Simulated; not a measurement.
## Molecular dynamics of H$_{23}$C$_{2}$NO$_{10}$

Input:

```yaml
accuracy: low
crystal:
  lattice:
    - [7.522599, 0.0, 0.0]
    - [0.0, 7.522599, 0.0]
    - [0.0, 0.0, 7.522599]
  atoms:
    - { symbol: O, position: [0.01443652, 1.00272727, 0.84021059] }
    - { symbol: H, position: [-0.01851017, 1.09638814, 0.74858275] }
    - { symbol: H, position: [-0.02318194, 0.89342657, 0.78077226] }
    - { symbol: O, position: [0.66993105, 0.91847859, 0.62783558] }
    - { symbol: H, position: [0.59409089, 0.87535452, 0.72456134] }
    - { symbol: H, position: [0.6189883, 0.86729474, 0.51923628] }
    - { symbol: O, position: [0.3968012, 0.05521495, 0.14341434] }
    - { symbol: H, position: [0.27773957, 0.02784033, 0.09399356] }
    - { symbol: H, position: [0.4481205, 0.13093074, 0.04650591] }
    - { symbol: O, position: [0.73062576, 0.19204054, 0.02220985] }
    - { symbol: H, position: [0.74087573, 0.09068493, 0.10685342] }
    - { symbol: H, position: [0.81078624, 0.14882875, -0.07240995] }
    - { symbol: O, position: [0.17009028, 0.40705192, 0.12537454] }
    - { symbol: H, position: [0.22404661, 0.34922503, 0.01800874] }
    - { symbol: H, position: [0.0700958, 0.47603889, 0.07805406] }
    - { symbol: O, position: [0.20584817, 0.2160929, 0.43322978] }
    - { symbol: H, position: [0.18112523, 0.30145472, 0.33412755] }
    - { symbol: H, position: [0.28146089, 0.12984523, 0.37020284] }
    - { symbol: O, position: [0.33604398, 0.26948386, 0.82931847] }
    - { symbol: H, position: [0.41977206, 0.36405185, 0.79405859] }
    - { symbol: H, position: [0.27713323, 0.23906562, 0.71590195] }
    - { symbol: O, position: [0.86351497, 0.87332999, 0.14735636] }
    - { symbol: H, position: [0.8333771, 0.75271181, 0.10115612] }
    - { symbol: H, position: [0.93685004, 0.92307974, 0.0501437] }
    - { symbol: O, position: [0.80716874, 0.54299868, 0.9868355] }
    - { symbol: H, position: [0.738368, 0.55763262, 0.87707333] }
    - { symbol: H, position: [0.78312655, 0.4160732, 1.02031965] }
    - { symbol: O, position: [0.8752342, 0.20354939, 0.5944977] }
    - { symbol: H, position: [0.78336892, 0.10606954, 0.58840572] }
    - { symbol: H, position: [0.96969136, 0.17609519, 0.50530523] }
    - { symbol: C, position: [0.6120042, 0.44508943, 0.34657936] }
    - { symbol: C, position: [0.57892891, 0.49633125, 0.52670511] }
    - { symbol: "N", position: [0.55775542, 0.54020363, 0.67320921] }
    - { symbol: H, position: [0.61232757, 0.56159104, 0.25722029] }
    - { symbol: H, position: [0.74435509, 0.38056788, 0.341616] }
    - { symbol: H, position: [0.50888971, 0.35046281, 0.29863989] }
basis:
  ecutwfc: 420.0
kpoints:
  mp_grid: { grid: [1, 1, 1] }
hamiltonian:
  xc: lda
scf:
  occupations: { method: fermi_dirac, width: 0.02 }
  lower_state_search: "off"
md:
  timestep: 0.5
  n_steps: 300
  ensemble: nvt_langevin
  temperature: 700.0
  initial_velocities: maxwell_boltzmann
  seed: 286708
  friction: 0.02
  masses: [{ species: H, mass: 2.014 }]
```

Run as:

```bash
$ dft run input.yaml --threads 1 --pin off --max-ram 3072MiB --backend cpu --events-out ev --progress --plain --runs-dir out
```

It starts from a partly relaxed structure (largest force component 0.65 eV/Å).

Output, in part (step lines):

```
md step     0: t =     0.00 fs  T =   680.6 K  F+E_penalty+E_count = -6773.88145454 eV  E_kin = 3.166870 eV  (10 SCF iters)
md step     1: t =     0.50 fs  T =   674.0 K  F+E_penalty+E_count = -6773.82628129 eV  E_kin = 3.136170 eV  (8 SCF iters)
md step     2: t =     1.00 fs  T =   665.4 K  F+E_penalty+E_count = -6773.70835096 eV  E_kin = 3.096488 eV  (8 SCF iters)
md step     3: t =     1.50 fs  T =   626.4 K  F+E_penalty+E_count = -6773.54725446 eV  E_kin = 2.915073 eV  (8 SCF iters)
md step     4: t =     2.00 fs  T =   587.4 K  F+E_penalty+E_count = -6773.36652015 eV  E_kin = 2.733591 eV  (8 SCF iters)
md step     5: t =     2.50 fs  T =   581.0 K  F+E_penalty+E_count = -6773.19131891 eV  E_kin = 2.703538 eV  (5 SCF iters)
md step     6: t =     3.00 fs  T =   565.4 K  F+E_penalty+E_count = -6773.05066320 eV  E_kin = 2.631055 eV  (6 SCF iters)
md step     7: t =     3.50 fs  T =   569.4 K  F+E_penalty+E_count = -6772.95970507 eV  E_kin = 2.649765 eV  (6 SCF iters)
[... lines left out ...]
```

The steps, from the saved trajectory:

```
time (fs)  T (K)  potential energy less start (eV)
      0.0    681                             0.000
      5.0    531                             0.978
     10.0    451                             1.414
     15.0    543                             1.240
     20.0    504                             1.688
     25.0    507                             1.759
     30.0    570                             1.615
     35.0    513                             1.773
     40.0    566                             1.784
     45.0    501                             2.191
     50.0    445                             2.385
     55.0    528                             2.289
     60.0    558                             2.280
     65.0    521                             2.522
     70.0    586                             2.310
     75.0    560                             2.282
     80.0    484                             2.487
     85.0    586                             2.136
     90.0    562                             2.416
     95.0    558                             2.473
    100.0    676                             2.212
    105.0    534                             2.637
    110.0    610                             2.548
    115.0    647                             2.405
    120.0    601                             2.661
    125.0    634                             2.537
    130.0    617                             2.511
    135.0    606                             2.593
    140.0    603                             2.646
    145.0    679                             2.601
    150.0    606                             3.051
```

All steps were run. The mean temperature of the second half is 14 % below the set value. A run of 0.15 ps of so small a system gives no equilibrium averages. Limits of this set-up: coarse k mesh, low accuracy level.

Mean squared displacements from the first frame to the last, about the centre of mass: O 0.34 Å², H 1.28 Å², C 0.43 Å², N 0.22 Å².

Last frame:

```xyz
36
Lattice="7.5226 0.0000 0.0000 0.0000 7.5226 0.0000 0.0000 0.0000 7.5226" Properties=species:S:1:pos:R:3
O 0.055 7.994 5.866
H -0.568 8.334 5.103
H 0.315 7.088 5.734
O 4.788 7.050 4.332
H 5.463 7.233 5.074
H 4.394 6.230 4.655
O 2.970 -0.627 1.321
H 2.388 -1.107 0.616
H 3.574 -0.076 0.851
O 5.281 1.467 0.191
H 6.058 1.318 -0.416
H 4.581 1.534 -0.483
O 1.573 3.081 1.241
H 2.056 2.709 0.348
H 0.706 3.433 0.954
O 1.572 0.969 3.034
H 1.966 1.611 2.461
H 2.046 0.145 2.821
O 2.135 2.031 6.373
H 2.606 2.573 5.698
H 1.218 1.706 6.228
O 6.804 6.769 1.288
H 7.242 7.196 2.060
H 6.124 7.387 0.920
O 5.944 4.284 7.324
H 6.129 4.450 6.425
H 5.523 3.336 7.213
O 6.726 1.754 3.842
H 6.110 1.376 3.283
H 7.737 1.519 3.564
C 3.875 3.799 2.336
C 3.804 4.074 3.674
N 3.748 4.386 4.747
H 3.122 4.312 1.626
H 4.810 4.354 1.892
H 3.936 2.688 2.004
```

Time of the run: 7.2 min on 1 thread of Arm Neoverse V2, on a shared host, peak memory 0.41 GiB.
